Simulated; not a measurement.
The numbers below are computed, except where a source is named.
Species: Hs VIII. Configuration: [Rn] 5f14 6d1.

Code: a radial shooting solver on a logarithmic mesh with Libxc functionals. Model: non-relativistic Kohn-Sham, PBEsol, spin-polarised, spherical densities, point nucleus; open shells are filled with parallel spins first (spin-orbit coupling, left out, can overturn this in heavy ions); relativity is left out, which matters for an element this heavy.

Energy parts (hartree):
part                       energy
total                 -37542.3896
kinetic                37535.6475
electron-nucleus      -88715.2857
Hartree                14194.3469
exchange-correlation    -557.0984

Orbitals (lengths in bohr, moments of r in powers of bohr; <r^-3> diverges for s and p1/2):
[
 {"orbital": "1s up", "occ.": "1", "eigenvalue (hartree)": "-5152.591", "<r^2>": "0.0002613", "<r^-3>": "-", "<r^4>": "1.717e-07"},
 {"orbital": "1s down", "occ.": "1", "eigenvalue (hartree)": "-5152.591", "<r^2>": "0.0002613", "<r^-3>": "-", "<r^4>": "1.717e-07"},
 {"orbital": "2s up", "occ.": "1", "eigenvalue (hartree)": "-926.0336", "<r^2>": "0.003964", "<r^-3>": "-", "<r^4>": "0.00002617"},
 {"orbital": "2s down", "occ.": "1", "eigenvalue (hartree)": "-926.0317", "<r^2>": "0.003964", "<r^-3>": "-", "<r^4>": "0.00002617"},
 {"orbital": "2p up", "occ.": "3", "eigenvalue (hartree)": "-900.8831", "<r^2>": "0.002898", "<r^-3>": "46400", "<r^4>": "0.00001607"},
 {"orbital": "2p down", "occ.": "3", "eigenvalue (hartree)": "-900.8815", "<r^2>": "0.002898", "<r^-3>": "46400", "<r^4>": "0.00001607"},
 {"orbital": "3s up", "occ.": "1", "eigenvalue (hartree)": "-248.5593", "<r^2>": "0.02331", "<r^-3>": "-", "<r^4>": "0.0008009"},
 {"orbital": "3s down", "occ.": "1", "eigenvalue (hartree)": "-248.5585", "<r^2>": "0.02331", "<r^-3>": "-", "<r^4>": "0.0008009"},
 {"orbital": "3p up", "occ.": "3", "eigenvalue (hartree)": "-235.7937", "<r^2>": "0.02110", "<r^-3>": "10870", "<r^4>": "0.0006833"},
 {"orbital": "3p down", "occ.": "3", "eigenvalue (hartree)": "-235.7929", "<r^2>": "0.02110", "<r^-3>": "10870", "<r^4>": "0.0006833"},
 {"orbital": "3d up", "occ.": "5", "eigenvalue (hartree)": "-211.9081", "<r^2>": "0.01573", "<r^-3>": "2013", "<r^4>": "0.0004216"},
 {"orbital": "3d down", "occ.": "5", "eigenvalue (hartree)": "-211.9069", "<r^2>": "0.01573", "<r^-3>": "2013", "<r^4>": "0.0004216"},
 {"orbital": "4s up", "occ.": "1", "eigenvalue (hartree)": "-70.74121", "<r^2>": "0.09913", "<r^-3>": "-", "<r^4>": "0.01379"},
 {"orbital": "4s down", "occ.": "1", "eigenvalue (hartree)": "-70.74000", "<r^2>": "0.09913", "<r^-3>": "-", "<r^4>": "0.01379"},
 {"orbital": "4p up", "occ.": "3", "eigenvalue (hartree)": "-64.51178", "<r^2>": "0.09789", "<r^-3>": "3033", "<r^4>": "0.01371"},
 {"orbital": "4p down", "occ.": "3", "eigenvalue (hartree)": "-64.51048", "<r^2>": "0.09789", "<r^-3>": "3033", "<r^4>": "0.01371"},
 {"orbital": "4d up", "occ.": "5", "eigenvalue (hartree)": "-52.80233", "<r^2>": "0.09348", "<r^-3>": "527.2", "<r^4>": "0.01312"},
 {"orbital": "4d down", "occ.": "5", "eigenvalue (hartree)": "-52.80078", "<r^2>": "0.09348", "<r^-3>": "527.2", "<r^4>": "0.01312"},
 {"orbital": "4f up", "occ.": "7", "eigenvalue (hartree)": "-36.32050", "<r^2>": "0.08058", "<r^-3>": "147.6", "<r^4>": "0.01087"},
 {"orbital": "4f down", "occ.": "7", "eigenvalue (hartree)": "-36.31903", "<r^2>": "0.08058", "<r^-3>": "147.6", "<r^4>": "0.01087"},
 {"orbital": "5s up", "occ.": "1", "eigenvalue (hartree)": "-18.97881", "<r^2>": "0.3839", "<r^-3>": "-", "<r^4>": "0.2041"},
 {"orbital": "5s down", "occ.": "1", "eigenvalue (hartree)": "-18.97608", "<r^2>": "0.3839", "<r^-3>": "-", "<r^4>": "0.2041"},
 {"orbital": "5p up", "occ.": "3", "eigenvalue (hartree)": "-16.30934", "<r^2>": "0.4064", "<r^-3>": "829.4", "<r^4>": "0.2323"},
 {"orbital": "5p down", "occ.": "3", "eigenvalue (hartree)": "-16.30658", "<r^2>": "0.4064", "<r^-3>": "829.3", "<r^4>": "0.2322"},
 {"orbital": "5d up", "occ.": "5", "eigenvalue (hartree)": "-11.48482", "<r^2>": "0.4653", "<r^-3>": "127.2", "<r^4>": "0.3174"},
 {"orbital": "5d down", "occ.": "5", "eigenvalue (hartree)": "-11.48170", "<r^2>": "0.4651", "<r^-3>": "127.2", "<r^4>": "0.3169"},
 {"orbital": "5f up", "occ.": "7", "eigenvalue (hartree)": "-5.43016", "<r^2>": "0.6642", "<r^-3>": "25.36", "<r^4>": "0.7340"},
 {"orbital": "5f down", "occ.": "7", "eigenvalue (hartree)": "-5.42422", "<r^2>": "0.6619", "<r^-3>": "25.41", "<r^4>": "0.7273"},
 {"orbital": "6s up", "occ.": "1", "eigenvalue (hartree)": "-5.45289", "<r^2>": "1.677", "<r^-3>": "-", "<r^4>": "3.878"},
 {"orbital": "6s down", "occ.": "1", "eigenvalue (hartree)": "-5.42653", "<r^2>": "1.670", "<r^-3>": "-", "<r^4>": "3.850"},
 {"orbital": "6p up", "occ.": "3", "eigenvalue (hartree)": "-4.58046", "<r^2>": "1.939", "<r^-3>": "162.6", "<r^4>": "5.251"},
 {"orbital": "6p down", "occ.": "3", "eigenvalue (hartree)": "-4.55061", "<r^2>": "1.932", "<r^-3>": "164.0", "<r^4>": "5.218"},
 {"orbital": "6d up", "occ.": "1", "eigenvalue (hartree)": "-3.16952", "<r^2>": "2.759", "<r^-3>": "19.43", "<r^4>": "10.90"},
 {"orbital": "6d down", "occ.": "0", "eigenvalue (hartree)": "-3.13462", "<r^2>": "2.758", "<r^-3>": "19.55", "<r^4>": "10.92"}
]

The highest occupied level is 6d up at -86.247 eV. The density falls to 0.001 e/bohr^3 at r = 2.87 bohr. Summed over all electrons, <r^2> = 38.07 bohr^2, which gives a Langevin (diamagnetic) susceptibility term of -30.1 x 10^-6 cm^3/mol. Virial ratio -V/T = 2.00018. Spin moment in Bohr magnetons: 1.

The run behind this took 0.19 s of wall time on one thread (processor not recorded).
